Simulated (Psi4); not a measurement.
The aim was a calculation of Al₂Br₆, singlet, at a GFN2-xTB geometry (such geometries of metal compounds can be far from the true shape) with Psi4 with HF/STO-3G.

The Psi4 input:
```
memory 2 GB

molecule mol {
0 1
Al    1.76634901   -0.01574211   -0.03442948
Al   -1.73190687   -0.00335535   -0.00237179
Br    0.02320804    1.74316267   -0.03587560
Br    2.71911860    0.00299262
Br    2.66412373   -0.04103957   -2.08418245
Br    0.01112647   -1.76187084    0.01362717
Br   -2.64733679    0.03533373    2.03921336
Br   -2.66715611   -0.03558761   -2.03533780
}

set {
  basis sto-3g
  reference rhf
}

energy('scf')
print_variables()
```

The log (banner, timings and long lists left out):

```
Traceback (most recent call last):
  File "psi4", line 375, in <module>
  File "<string>", line 15, in <module>
  File "site-packages/psi4/driver/molutil.py", line 285, in geometry
  File "site-packages/qcelemental/molparse/from_string.py", line 263, in from_string
  File "site-packages/qcelemental/molparse/from_string.py", line 237, in from_string
  File "site-packages/qcelemental/molparse/from_string.py", line 218, in parse_as_psi4_ish

qcelemental.exceptions.MoleculeFormatError: Unprocessable Molecule remnants under [psi4, xyz, xyz+, psi4+]:
Br    2.71911860    0.00299262

Printing out the relevant lines from the Psithon --> Python processed input file:
    from psi4.driver.wrapper_database import database, db, DB_RGT, DB_RXN
    from psi4.driver.wrapper_autofrag import auto_fragments
    psi4_io = core.IOManager.shared_object()
    core.set_memory_bytes(2000000000)

--> mol = geometry("""
    0 1
    Al    1.76634901   -0.01574211   -0.03442948
    Al   -1.73190687   -0.00335535   -0.00237179
    Br    0.02320804    1.74316267   -0.03587560
    Br    2.71911860    0.00299262

!------------------------------------------------------------------!
!                                                                  !
!  Unprocessable Molecule remnants under [psi4, xyz, xyz+, psi4+]: !
! Br    2.71911860    0.00299262                                   !
!                                                                  !
!------------------------------------------------------------------!
```

Task: Why isn't this the intended calculation, and what should change?

Result: The z coordinate of atom 4 was lost. The program stops before any SCF cycle: `qcelemental.exceptions.MoleculeFormatError: Unprocessable Molecule remnants under [psi4, xyz, xyz+, psi4+]:`. Mend: give three coordinates.
```diff
 0 1
-Al    1.76634901   -0.01574211   -0.03442948
-Al   -1.73190687   -0.00335535   -0.00237179
-Br    0.02320804    1.74316267   -0.03587560
-Br    2.71911860    0.00299262
-Br    2.66412373   -0.04103957   -2.08418245
-Br    0.01112647   -1.76187084    0.01362717
-Br   -2.64733679    0.03533373    2.03921336
-Br   -2.66715611   -0.03558761   -2.03533780
+Al    1.766349   -0.015742   -0.034429
+Al   -1.731907   -0.003355   -0.002372
+Br    0.023208    1.743163   -0.035876
+Br    2.719119    0.002993    1.990394
+Br    2.664124   -0.041040   -2.084182
+Br    0.011126   -1.761871    0.013627
+Br   -2.647337    0.035334    2.039213
+Br   -2.667156   -0.035588   -2.035338
 }
```
The mended run converges to -15746.57208 Eh.
